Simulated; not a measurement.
Correlation energies from several functionals, in hartree. Species: Si3+ [Ne] 3s1; N3+ [He] 2s2; Rb+ [Kr]. All-electron calculation, non-relativistic Kohn-Sham, exchange-only LDA, spin-polarised, spherical densities, point nucleus. Program: a radial shooting solver on a logarithmic mesh with Libxc functionals. Every spin shell is full or empty, so the densities are truly spherical. Functionals are evaluated on that one density, not self-consistently.

functional,Si3+,N3+,Rb+
PW92,-0.90734,-0.29148,-3.3246
VWN5,-0.91201,-0.29277,-3.3396
PZ,-0.90430,-0.29107,-3.3227
PBE,-0.39956,-0.098409,-1.7892
PBEsol,-0.47360,-0.12162,-2.0431
LYP,-0.45485,-0.11991,-1.7727
revTPSS,-0.41054,-0.10507,-1.8189
r2SCAN,-0.40178,-0.10013,-1.7982
Tao-Mo,-0.36183,-0.076901,-1.7107

Run times: 3 timed runs behind this took 0.09 to 0.16 s of wall time each, on one thread (processor not recorded).
